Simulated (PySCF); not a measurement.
Ga2(mu-AsH2)2(H)4 (As₂Ga₂H₈), SMILES [AsH2][GaH2].[GaH2][AsH2] (of the two monomers; the molecule is their bridged dimer), neutral, multiplicity 1.

Geometry: PBE-D3(BJ)/def2-SVP. The isomer is the one that the SMILES or the coordinates give; other isomers of the formula were not compared.

Two levels are set side by side: PBE/def2-TZVP (PySCF) and CAM-B3LYP/def2-TZVP (PySCF). Same geometry, gas phase. Differences are taken from unrounded values.

```json
[
 {"quantity": "orbital gap (eV)", "CAM-B3LYP": "7.97"},
 {"quantity": "highest occupied level (eV)", "CAM-B3LYP": "-8.26"},
 {"quantity": "lowest empty level (eV)", "CAM-B3LYP": "-0.29"},
 {"quantity": "dipole moment (D)", "CAM-B3LYP": "0.49"},
 {"quantity": "mean polarisability (bohr³)", "CAM-B3LYP": "135.3"}
]
```

Q: What does PBE give, and how far is it from CAM-B3LYP? (An estimate is asked for; the answer gives what the named calculation found.)

A: 
| quantity | PBE | PBE minus CAM-B3LYP |
|---|---|---|
| orbital gap (eV) | 4.18 | -3.80 |
| highest occupied level (eV) | -6.13 | 2.12 |
| lowest empty level (eV) | -1.96 | -1.67 |
| dipole moment (D) | 0.45 | -0.04 |
| mean polarisability (bohr³) | 142.9 | 7.7 |

PBE's occupied levels lie high since its potential decays too fast outside the molecule; exact exchange lowers them and widens the gap. Loosely held outer electrons make PBE densities more polarisable. Differences between two approximate levels are no errors against the true value.

Rough cost on one machine, each run with all the roots and properties that it gave: CAM-B3LYP against PBE within a factor of 2.
